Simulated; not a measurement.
Ideal-gas functions of FH3OSiTe (`O[SiH](F)[TeH]`) at 500 K and 1 bar, from a frequency run at PBE0-D4/def2-TZVP.

Molar mass 193.71 g/mol, point group C1 (symmetry number 1), electronic degeneracy 1, moments of inertia 78.957, 356.19, 412.299 u Å². Harmonic wavenumbers (cm⁻¹, unscaled): 107, 162, 192, 310, 342, 392, 542, 766, 824, 840, 895, 969, 2161, 2283, 3908.

Use S(trans) = R[1.5 ln M + 2.5 ln T − 1.1517]; rotational temperatures θ = 24.2544 K / I; S(rot) = R[ln(√π/σ · √(T³/θAθBθC)) + 1.5]; for each mode x = 1.438777 ν̃/T, S = R[x/(eˣ − 1) − ln(1 − e⁻ˣ)] and H = RT x/(eˣ − 1); 1 cm⁻¹ = 0.0119627 kJ/mol; R = 8.31446 J/(mol·K).

Q: By hand: the entropy, in J/(mol·K).

A: Translation 185.3. Rotation: θ = 0.3072, 0.0681, 0.0588 K, giving 122.6. Vibration, mode by mode: 18.14, 14.74, 13.35, 9.53, 8.78, 7.74, 5.41, 3.25, 2.85, 2.74, 2.42, 2.05, 0.12, 0.09, 0.00, in all 91.2. Electronic 0.0. Sum 399.1 J/(mol·K).

Q: By hand: H − E and G − E in kJ/mol, counted from the electronic energy.

A: Zero-point energy ½ × 14693 × 0.0119627 = 87.9; thermal vibration 23.8; translation, rotation and pV give 4 RT = 16.6. H − E = 128.3 kJ/mol, and G − E = 128.3 − 500 × 399.1/1000 = -71.2 kJ/mol.

Vibration gives 23 % of the entropy, 18.1 J/(mol·K) of it from the mode under 150 cm⁻¹: soft modes count most, and the harmonic formula is weakest for them. The sum counts one conformer and one mirror image; others add a mixing term.

Wall times of runs on this molecule (7 atoms): PBE0-D4/def2-TZVP relaxation, 43 s; PBE0-D4/def2-TZVP vibrational analysis, 1.7 min. They ran on 2 threads of Arm Neoverse V2. The hosts were shared, so the times are rough. The program was a development build.
